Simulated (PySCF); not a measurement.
# Finite-field polarisability of Sn²⁺ (tin, charge +2)

[Kr] 4d10 5s2, closed-shell 1S. Computed with PySCF 2.14 in aug-cc-pwCVTZ-PP with ECP28MDF (8s7p6d4f1g, 96 functions), with scalar relativity through the core potential. Frozen: 4s2 4p6 4d10. Energy changes in a uniform field (μhartree):

```tsv
axis	F (au)	HF	MP2	CCSD	CCSD(T)
x	0.0033	-97.216	-94.573	-92.951	-92.951
x	0.0066	-388.884	-378.314	-371.834	-371.834
```

Question: Derive α along x at CCSD(T) from the two fields.

Answer: With ΔE = −αF²/2 − γF⁴/24, α = −(16 ΔE(F) − ΔE(2F))/(6F²) = 17.07 bohr³.

Question: And the mean polarisability at each level?

Answer: HF 17.85, MP2 17.37, CCSD 17.07, CCSD(T) 17.07 bohr³.
